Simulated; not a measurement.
Kohn–Sham single points on C2H8O2Si, SMILES `CO[SiH2]OC`.

```yaml
crystal:
  periodic: [false, false, false]
  atoms:
    - {symbol: C, position_ang: [0.658420, -1.478655, 1.568550]}
    - {symbol: O, position_ang: [0.834597, -0.477234, 0.596976]}
    - {symbol: Si, position_ang: [-0.031606, 0.909219, 0.504732]}
    - {symbol: O, position_ang: [-0.009476, 1.451468, -1.030688]}
    - {symbol: C, position_ang: [-0.511611, 0.711532, -2.121358]}
    - {symbol: H, position_ang: [1.206665, -1.238887, 2.485603]}
    - {symbol: H, position_ang: [1.045851, -2.419031, 1.171799]}
    - {symbol: H, position_ang: [-0.399189, -1.618587, 1.822377]}
    - {symbol: H, position_ang: [-1.421320, 0.596003, 0.951731]}
    - {symbol: H, position_ang: [0.563524, 1.995738, 1.315344]}
    - {symbol: H, position_ang: [0.126568, -0.149899, -2.338371]}
    - {symbol: H, position_ang: [-0.531831, 1.363946, -2.995504]}
    - {symbol: H, position_ang: [-1.530593, 0.354375, -1.931190]}
basis:
  gaussian: {orbitals: def2-TZVPP}
hamiltonian: {xc: r2scan, dispersion: d4}
output: {forces: true, orbitals: {seedname: orbitals}}
```

```sh
$ dft run in.yaml --threads 2 --pin off --events-out ev --progress --plain --max-ram 32768MiB --backend cuda --devices 0, --max-vram 18GiB
```

Shortened log:

```
Functional definition: r2SCAN
1422 factors; their error is unknown
mean field evaluation 1: about -14165.5378 eV, gradient 7.7e1 eV
mean field evaluation 2: about -14142.7815 eV, gradient 1.3e2 eV
mean field evaluation 4: about -14176.6157 eV, gradient 7.1e0 eV
mean field evaluation 8: about -14176.7184 eV, gradient 2.9e-1 eV
mean field evaluation 16: about -14176.6780 eV, gradient 6.9e-4 eV
mean field -14176.67802125 eV, -520.9833079834 hartree, gradient 3.6e-5 eV, S^2 0.000000; 0 other end points of the search recorded, 0 dependent functions left out
reference -14176.67803535 eV, -520.9833085018 hartree; 25, 25 occupied and 253, 253 virtual orbitals, 1422 factors
Total energy: -14176.73869518 eV, -520.9855377094 hartree
Atom 0 at     0.658420    -1.478655     1.568550 Å, force    -0.037234    -0.248274     0.228725 eV/Å
Atom 1 at     0.834597    -0.477234     0.596976 Å, force     0.063482     0.177412    -0.234388 eV/Å
Atom 2 at    -0.031606     0.909219     0.504732 Å, force    -0.047620     0.041329     0.063337 eV/Å
Atom 3 at    -0.009476     1.451468    -1.030688 Å, force     0.128919     0.198249     0.201232 eV/Å
Atom 4 at    -0.511611     0.711532    -2.121358 Å, force    -0.113666    -0.166063    -0.253359 eV/Å
Atom 5 at     1.206665    -1.238887     2.485603 Å, force    -0.002440     0.000160    -0.005266 eV/Å
Atom 6 at     1.045851    -2.419031     1.171799 Å, force    -0.002075     0.013588     0.006300 eV/Å
Atom 7 at    -0.399189    -1.618587     1.822377 Å, force     0.006988     0.000543    -0.001912 eV/Å
Atom 8 at    -1.421320     0.596003     0.951731 Å, force     0.017664     0.007082    -0.002078 eV/Å
Atom 9 at     0.563524     1.995738     1.315344 Å, force    -0.014366    -0.015308    -0.018054 eV/Å
Atom 10 at     0.126568    -0.149899    -2.338371 Å, force    -0.000179     0.000996     0.001651 eV/Å
Atom 11 at    -0.531831     1.363946    -2.995504 Å, force     0.001137    -0.009215     0.010536 eV/Å
Atom 12 at    -1.530593     0.354375    -1.931190 Å, force    -0.000612    -0.000499     0.003275 eV/Å
Dipole moment:    -0.155343    -0.300159     0.045357 e Å
```

Hardware: 2 threads of an AMD EPYC 7R13 on a shared host and a share of an NVIDIA H100 80 GB. Wall time 13 s, peak host memory 0.83 GiB.

The same input with `hamiltonian: {xc: pbe, dispersion: d4}` (abridged; 14 s):

```
Functional definition: PBE
mean field evaluation 16: about -14169.0501 eV, gradient 8.1e-3 eV
mean field -14169.05013895 eV, -520.7029884793 hartree, gradient 2.8e-5 eV, S^2 0.000000
Total energy: -14169.28456798 eV, -520.7116035872 hartree
Atom 0 force    -0.026350    -0.163028     0.155506 eV/Å
Atom 1 force     0.344388    -0.074068    -0.320317 eV/Å
Atom 2 force    -0.202068     0.168825     0.324951 eV/Å
Atom 3 force     0.214124     0.473398    -0.082846 eV/Å
Atom 4 force    -0.087178    -0.122654    -0.177584 eV/Å
Atom 5 force     0.114416     0.029644     0.213751 eV/Å
Atom 6 force     0.084099    -0.216291    -0.071564 eV/Å
Atom 7 force    -0.230577    -0.045351     0.072167 eV/Å
Atom 8 force    -0.171160    -0.040109     0.061900 eV/Å
Atom 9 force     0.070065     0.144859     0.072440 eV/Å
Atom 10 force     0.127069    -0.197158    -0.068140 eV/Å
Atom 11 force    -0.008865     0.132792    -0.202902 eV/Å
Atom 12 force    -0.227963    -0.090861     0.022638 eV/Å
Dipole moment:    -0.148489    -0.290735     0.040511 e Å
```

The same input with `hamiltonian: {xc: {name: wB97M-V}}` (abridged; 14 s):

```
Functional definition: wB97M-V
mean field evaluation 16: about -14177.6363 eV, gradient 1.0e-4 eV
mean field -14177.63625758 eV, -521.0185225191 hartree, gradient 4.2e-5 eV, S^2 0.000000
Total energy: -14177.63631335 eV, -521.0185245686 hartree
Atom 0 force    -0.026406    -0.262668     0.238600 eV/Å
Atom 1 force     0.048696     0.118046    -0.168465 eV/Å
Atom 2 force    -0.091283     0.154836     0.196367 eV/Å
Atom 3 force     0.074685     0.145533     0.120579 eV/Å
Atom 4 force    -0.106862    -0.165815    -0.268474 eV/Å
Atom 5 force    -0.049802    -0.019093    -0.085581 eV/Å
Atom 6 force    -0.036976     0.082829     0.042351 eV/Å
Atom 7 force     0.087822     0.015597    -0.026086 eV/Å
Atom 8 force     0.146447     0.023438    -0.050117 eV/Å
Atom 9 force    -0.073950    -0.132516    -0.086732 eV/Å
Atom 10 force    -0.051629     0.072219     0.022078 eV/Å
Atom 11 force    -0.001378    -0.064017     0.072686 eV/Å
Atom 12 force     0.080635     0.031613    -0.007205 eV/Å
Dipole moment:    -0.165810    -0.308003     0.054217 e Å
```
